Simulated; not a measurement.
Consider the cleavage of the Si–Si bond: `FCN[SiH2][SiH3]` + `OB[SiH3]` → `[SiH3]BO[SiH3]` + `FCN[SiH3]`.

Gas-phase electronic energies from the program, PBE0-D4/def2-TZVP geometries. CBS: MP2 limit from def2 TZ/QZ plus the TZ coupled-cluster correction, frozen cores. Functionals use def2-TZVPP. Each species was taken in one conformer, which may not be the lowest.

```json
{"level": "r2SCAN-D4", "ΔE (kJ/mol)": "-74.1"}
{"level": "ωB97X-V", "ΔE (kJ/mol)": "-79.5"}
{"level": "PBE", "ΔE (kJ/mol)": "-57.3"}
{"level": "r2SCAN", "ΔE (kJ/mol)": "-74.7"}
{"level": "SCS-MP2/def2-TZVPP", "ΔE (kJ/mol)": "-96.1"}
{"level": "HF/CBS(def2)", "ΔE (kJ/mol)": "-114.8"}
{"level": "MP2/CBS(def2)", "ΔE (kJ/mol)": "-91.4"}
{"level": "CCSD/CBS(def2)", "ΔE (kJ/mol)": "-87.5"}
```

What does CCSD(T)/CBS give? (An estimate is asked.)

The program gave: -83.7 kJ/mol. The listed levels differ from it by 9.6, 4.2, 26.4, 9.0, -12.4, -31.1, -7.7, -3.8 kJ/mol.

Largest T1 diagnostic among the species: 0.014.

The D4 term adds +3.1 kJ/mol with B3LYP and +1.9 kJ/mol with PBE0; it sums over pairs of atoms, weighted by their polarisabilities, and B3LYP, whose exchange is more repulsive, gets the larger term. In def2-TZVPP, CCSD(T) changes the Hartree–Fock value by +28.8 kJ/mol (the triples alone add +3.8 kJ/mol) and MP2 changes it by +21.0 kJ/mol.

B3LYP here is the variant with VWN-RPA as its local correlation; programs differ in this.

CCSD(T)/CBS has its own doubt, a few kJ/mol and more with outer-core shells, so smaller differences from it don't rank the levels.

Wall times of runs on species here (8 to 13 atoms): PBE0-D4/def2-TZVPP single point (4 runs), 1.9 to 4.8 s each; wB97X-V/def2-TZVPP single point (4 runs), 6.5 to 13 s each; PBE0-D4/def2-TZVP relaxation (4 runs), 19 s to 2 min each; CCSD(T)/def2-TZVPP single point (4 runs), 23 s to 9.7 min each. They ran on 2 to 4 threads of Arm Neoverse V1 or Arm Neoverse V2. The hosts were shared, so the times are rough. The program was a development build.
